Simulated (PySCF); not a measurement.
Broadened absorption spectrum of C3H12N2OSi

C3H12N2OSi.
Z-matrix (Å and degrees, GFN2-xTB geometry), rows numbered from 1:
```
C 
C   1  1.5272
N   2  1.4451  1  113.26
Si  3  1.7202  2  123.82  1   -82.72
N   4  1.7284  3  113.33  2  -166.63
O   4  1.6245  3  100.98  2   -48.66
C   6  1.3934  4  126.06  3  -174.04
H   1  1.0873  2  110.52  3  -179.69
H   1  1.0887  2  110.38  3   -59.52
H   1  1.0871  2  109.83  3    60.03
H   2  1.0896  1  109.87  3  -119.53
H   2  1.0965  1  109.45  3   121.41
H   3  1.0091  2  111.07  1    61.75
H   4  1.4695  3  117.48  2    72.77
H   5  1.0081  4  117.05  3    63.76
H   5  1.0056  4  118.25  3   -70.11
H   7  1.0918  6  111.09  4    46.33
H   7  1.0933  6  110.62  4   -74.23
H   7  1.0914  6  108.14  4   166.35
```

Method: TDDFT CAM-B3LYP/def2-SVPD, vertical, gas phase, core orbitals frozen in the response (PySCF).

Computed states:

```tsv
state	E (eV)	f
S1	6.21	0.017
S2	6.62	0.0035
S3	6.83	0.055
S4	7.32	0.025
S5	7.58	0.0043
S6	7.85	0.013
S7	7.93	0.016
S8	8.00	0.011
```

Broadening: Gaussians 0.25 eV wide at half height, area fixed by f = 4.319×10⁻⁹ ∫ε dν̃. The width is an assumption, not a result. The curve ends short of the highest state used, and states not computed would add to its high-energy end.

Question: Give the broadened spectrum and its maxima.

Answer: 
| E (eV) | ε (L mol⁻¹ cm⁻¹) |
| --- | --- |
| 5.83 | 4 |
| 5.88 | 17 |
| 5.94 | 81 |
| 5.99 | 236 |
| 6.05 | 631 |
| 6.10 | 1122 |
| 6.15 | 1601 |
| 6.21 | 1829 |
| 6.26 | 1602 |
| 6.32 | 1024 |
| 6.37 | 569 |
| 6.42 | 297 |
| 6.48 | 235 |
| 6.53 | 366 |
| 6.59 | 775 |
| 6.64 | 1475 |
| 6.70 | 2947 |
| 6.75 | 4513 |
| 6.80 | 5742 |
| 6.86 | 5831 |
| 6.91 | 4657 |
| 6.97 | 2670 |
| 7.02 | 1358 |
| 7.07 | 687 |
| 7.13 | 680 |
| 7.18 | 1180 |
| 7.24 | 2061 |
| 7.29 | 2624 |
| 7.34 | 2696 |
| 7.40 | 2138 |

Maxima: 200 nm (6.21 eV), ε about 1800, made up of S1 (100%); 181 nm (6.83 eV), ε about 6000, made up of S3 (99%); 169 nm (7.32 eV), ε about 2700, made up of S4 (99%) (ε in L mol⁻¹ cm⁻¹; maxima over ε = 5, shares over 10%).

Question: What would ε be at 6.83 eV, the highest of these maxima, with half the width (0.125 eV)?

Answer: About 11900 L mol⁻¹ cm⁻¹ against 6020, a factor of about 1.97; a lone state at its own centre would give exactly 2.

Question: On this curve, what absorbance would a 10⁻⁵ mol/L sample give at 193 nm over a 1 cm path?

Answer: 193 nm is 6.424 eV, where ε is about 280 L mol⁻¹ cm⁻¹, so A = ε c l ≈ 0.0028 (Beer–Lambert, with the gas-phase spectrum and the assumed width).

Question: Coming from long wavelengths, where does ε first pass 100 L mol⁻¹ cm⁻¹?

Answer: At about 208 nm (5.95 eV), 0.26 eV below S1.

On one thread, Arm Neoverse V1 (aarch64), shared host with 32 logical CPUs at a one-minute load of 16, this took 71 s of wall time and 1.1 GiB of memory at its peak.

One conformer stands for the species.
